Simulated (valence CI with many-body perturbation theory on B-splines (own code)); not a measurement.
## Ds⁵⁺: E2, M1 decay

Level of theory: relativistic CI+MBPT: five valence electrons over a frozen Dirac-Fock core [Rn] 5f14, radial functions for each j: 7 s, 7 p, 8 d, 6 f, 4 g, 1 h, with the one-electron correlation potential Σ1 (screened to all orders), the two-electron term Σ2, the three-electron term Σ3, Breit, model QED; selected single and double excitations, second order for the rest, scaled by the run's own slope (own B-spline code, finite nucleus).

No measured spectrum was set against this ion. As an estimate, terms of the open shell hold to 2 to 4 % of their energy, and close levels can change places; different configurations can be misplaced against each other by 1,000 to 8,000 cm⁻¹. Core correlation moves these levels by up to 12000 cm⁻¹, and in measured spectra 5 to 20 % of such shifts remained as error; rates that hang on mixing are uncertain with them. Among the levels kept, up to 1000 cm⁻¹ of a level comes from second order outside the variational space, and about a tenth of that is noise between levels of different J, which matters for small intervals. Only levels of the ground parity were solved; by the run's estimate the other parity begins above the list, which can be wrong where configurations are misplaced.

Lines 51 to 100 of 120 in falling wavelength, among levels below 86887 cm⁻¹, chosen from the decays that carry over 1 % of a level's rate. Wavelengths and rates use the calculated energies, so an error of 2000 cm⁻¹ moves a line at 4583 Å by 9.2 % and its rate by three times that or more. Electric multipoles are in the length gauge, E1 and E2 with the static RPA response of the core. S is in atomic units (e²a₀⁴ for E2 and M2, e²a₀⁶ for E3), for M1 in squared Bohr magnetons. Weak lines are less certain than strong ones. Lines between different terms over intervals too small for the method are left out, as are lines whose strength nearly cancels. Where a level lies close to another of its J and parity, the split of strength between their lines is uncertain.

Levels are named by their leading jj configuration (3d3/2^4 stands for four electrons in 3d with j = 3/2), which in mixed levels can hold well under half, so a name can repeat and another be missing. Letters in brackets count levels of one name in rising energy.

| λ vac (Å) | Upper | Lower | Type | A (s⁻¹) | S (a.u.) |
| --- | --- | --- | --- | --- | --- |
| 4583 | (6d3/2^2 6d5/2^3) J=3/2 [a] | (6d3/2^3 6d5/2^2) J=5/2 [b] | M1 | 6.29e+01 | 8.98e-01 |
| 4492 | (6d3/2^2 6d5/2^3) J=9/2 [a] | (6d3/2^3 6d5/2^2) J=7/2 [a] | M1 | 5.01e+01 | 1.68e+00 |
| 4466 | (6d3/2^2 6d5/2^3) J=5/2 [b] | (6d3/2^3 6d5/2^2) J=5/2 [b] | M1 | 1.16e+02 | 2.30e+00 |
| 4443 | (6d3/2^2 6d5/2^3) J=1/2 [a] | (6d3/2^3 6d5/2^2) J=3/2 [a] | M1 | 8.32e+01 | 5.41e-01 |
| 4367 | (6d3/2^4 7s) J=1/2 | (6d3/2^4 6d5/2) J=5/2 | E2 | 1.90e+00 | 5.40e+00 |
| 4347 | (6d3/2^2 6d5/2^3) J=5/2 [c] | (6d3/2^3 6d5/2^2) J=7/2 [b] | M1 | 6.38e+01 | 1.17e+00 |
| 4277 | (6d3/2^3 6d5/2 7s) J=7/2 | (6d3/2^3 6d5/2^2) J=9/2 | M1 | 5.40e+01 | 1.25e+00 |
| 4248 | (6d3/2^3 6d5/2 7s) J=5/2 [a] | (6d3/2^3 6d5/2^2) J=7/2 [a] | M1 | 2.52e+01 | 4.30e-01 |
| 4166 | (6d3/2^3 6d5/2 7s) J=7/2 | (6d3/2^3 6d5/2^2) J=5/2 [b] | M1 | 3.31e+00 | 7.10e-02 |
| 4118 | (6d3/2^2 6d5/2^3) J=9/2 [b] | (6d3/2^3 6d5/2^2) J=7/2 [b] | M1 | 2.87e+01 | 7.42e-01 |
| 3947 | (6d3/2^2 6d5/2^3) J=5/2 [a] | (6d3/2^3 6d5/2^2) J=5/2 [a] | M1 | 4.35e+02 | 5.95e+00 |
| 3931 | (6d3/2^3 6d5/2 7s) J=3/2 [a] | (6d3/2^3 6d5/2^2) J=5/2 [a] | M1 | 4.59e+00 | 4.13e-02 |
| 3903 | (6d3/2^2 6d5/2^3) J=1/2 [a] | (6d3/2^4 7s) J=1/2 | M1 | 1.19e+02 | 5.26e-01 |
| 3844 | (6d3/2^3 6d5/2^2) J=3/2 [a] | (6d3/2^4 6d5/2) J=5/2 | M1 | 2.72e+02 | 2.29e+00 |
| 3817 | (6d3/2^3 6d5/2 7s) J=9/2 | (6d3/2^3 6d5/2^2) J=9/2 | M1 | 5.48e+01 | 1.13e+00 |
| 3808 | (6d3/2^2 6d5/2^3) J=13/2 | (6d3/2^3 6d5/2^2) J=11/2 | M1 | 4.06e+01 | 1.16e+00 |
| 3784 | (6d3/2^3 6d5/2^2) J=3/2 [b] | (6d3/2^3 6d5/2^2) J=5/2 [a] | M1 | 1.32e+01 | 1.06e-01 |
| 3770 | (6d3/2^3 6d5/2^2) J=7/2 [a] | (6d3/2^4 6d5/2) J=5/2 | M1 | 9.95e+01 | 1.58e+00 |
| 3749 | (6d3/2^2 6d5/2^3) J=7/2 [b] | (6d3/2^3 6d5/2^2) J=9/2 | M1 | 1.96e+01 | 3.06e-01 |
| 3749 | (6d3/2^2 6d5/2^3) J=7/2 [b] | (6d3/2^3 6d5/2^2) J=9/2 | E2 | 1.88e+00 | 9.93e+00 |
| 3730 | (6d3/2^2 6d5/2^3) J=3/2 [a] | (6d3/2^3 6d5/2^2) J=3/2 [a] | M1 | 2.26e+02 | 1.74e+00 |
| 3722 | (6d3/2^2 6d5/2^3) J=5/2 [b] | (6d3/2^3 6d5/2^2) J=7/2 [a] | M1 | 4.46e+01 | 5.11e-01 |
| 3663 | (6d3/2^2 6d5/2^3) J=7/2 [b] | (6d3/2^3 6d5/2^2) J=5/2 [b] | M1 | 5.80e+00 | 8.46e-02 |
| 3652 | (6d3/2^2 6d5/2^3) J=5/2 [b] | (6d3/2^3 6d5/2^2) J=3/2 [a] | M1 | 4.65e+01 | 5.03e-01 |
| 3551 | (6d3/2^3 6d5/2 7s) J=9/2 | (6d3/2^3 6d5/2^2) J=11/2 | E2 | 2.29e+00 | 1.15e+01 |
| 3511 | (6d3/2^3 6d5/2 7s) J=7/2 | (6d3/2^3 6d5/2^2) J=7/2 [a] | M1 | 6.54e+00 | 8.39e-02 |
| 3427 | (6d3/2^2 6d5/2^3) J=5/2 [c] | (6d3/2^3 6d5/2^2) J=5/2 [b] | M1 | 1.07e+01 | 9.57e-02 |
| 3352 | (6d3/2^2 6d5/2^3) J=9/2 [b] | (6d3/2^3 6d5/2^2) J=9/2 | M1 | 1.90e+02 | 2.65e+00 |
| 3279 | (6d3/2^2 6d5/2^3) J=7/2 [a] | (6d3/2^3 6d5/2^2) J=5/2 [a] | M1 | 4.79e+01 | 5.01e-01 |
| 3226 | (6d3/2^3 6d5/2^2) J=5/2 [b] | (6d3/2^4 6d5/2) J=5/2 | E2 | 1.88e+00 | 3.51e+00 |
| 3199 | (6d3/2^3 6d5/2 7s) J=1/2 | (6d3/2^3 6d5/2^2) J=3/2 [a] | M1 | 2.37e+02 | 5.76e-01 |
| 3195 | (6d3/2^3 6d5/2 7s) J=9/2 | (6d3/2^3 6d5/2^2) J=7/2 [a] | M1 | 8.94e+01 | 1.08e+00 |
| 3162 | (6d3/2^3 6d5/2^2) J=9/2 | (6d3/2^4 6d5/2) J=5/2 | E2 | 4.06e-01 | 1.15e+00 |
| 3147 | (6d3/2^2 6d5/2^3) J=7/2 [b] | (6d3/2^3 6d5/2^2) J=7/2 [a] | M1 | 1.63e+01 | 1.51e-01 |
| 3145 | (6d3/2^2 6d5/2^3) J=9/2 [b] | (6d3/2^3 6d5/2^2) J=11/2 | M1 | 1.15e+02 | 1.32e+00 |
| 3145 | (6d3/2^2 6d5/2^3) J=9/2 [b] | (6d3/2^3 6d5/2^2) J=11/2 | E2 | 4.88e+00 | 1.34e+01 |
| 2985 | (6d3/2^3 6d5/2 7s) J=5/2 [a] | (6d3/2^3 6d5/2^2) J=5/2 [a] | M1 | 1.06e+01 | 6.24e-02 |
| 2985 | (6d3/2^3 6d5/2 7s) J=5/2 [a] | (6d3/2^3 6d5/2^2) J=5/2 [a] | E2 | 9.92e-01 | 1.26e+00 |
| 2972 | (6d3/2^2 6d5/2^3) J=5/2 [c] | (6d3/2^3 6d5/2^2) J=7/2 [a] | M1 | 1.58e+02 | 9.19e-01 |
| 2927 | (6d3/2^2 6d5/2^3) J=5/2 [c] | (6d3/2^3 6d5/2^2) J=3/2 [a] | M1 | 6.12e+01 | 3.41e-01 |
| 2910 | (6d3/2^3 6d5/2 7s) J=1/2 | (6d3/2^4 7s) J=1/2 | M1 | 1.78e+02 | 3.26e-01 |
| 2863 | (6d3/2^2 6d5/2^3) J=9/2 [b] | (6d3/2^3 6d5/2^2) J=7/2 [a] | M1 | 3.35e+01 | 2.91e-01 |
| 2792 | (6d3/2^3 6d5/2 7s) J=3/2 [b] | (6d3/2^3 6d5/2^2) J=3/2 [a] | M1 | 5.24e+01 | 1.69e-01 |
| 2758 | (6d3/2^2 6d5/2^3) J=3/2 [a] | (6d3/2^3 6d5/2^2) J=5/2 [a] | M1 | 1.78e+02 | 5.53e-01 |
| 2747 | (6d3/2^3 6d5/2^2) J=1/2 | (6d3/2^4 6d5/2) J=5/2 | E2 | 7.33e+00 | 2.05e+00 |
| 2715 | (6d3/2^2 6d5/2^3) J=5/2 [b] | (6d3/2^3 6d5/2^2) J=5/2 [a] | E2 | 3.85e+00 | 3.04e+00 |
| 2690 | (6d3/2^3 6d5/2^2) J=7/2 [b] | (6d3/2^4 6d5/2) J=5/2 | M1 | 7.28e+00 | 4.20e-02 |
| 2601 | (6d3/2^3 6d5/2 7s) J=7/2 | (6d3/2^3 6d5/2^2) J=5/2 [a] | E2 | 1.75e+00 | 1.49e+00 |
| 2569 | (6d3/2^3 6d5/2 7s) J=3/2 [b] | (6d3/2^4 7s) J=1/2 | M1 | 3.17e+01 | 7.98e-02 |
| 2457 | (6d3/2^3 6d5/2 7s) J=1/2 | (6d3/2^3 6d5/2^2) J=5/2 [a] | E2 | 5.04e+01 | 8.05e+00 |

Timing: the calculation behind this took 12 min of wall time on one thread of Intel Xeon at 2.3 GHz. The host was shared with other jobs.
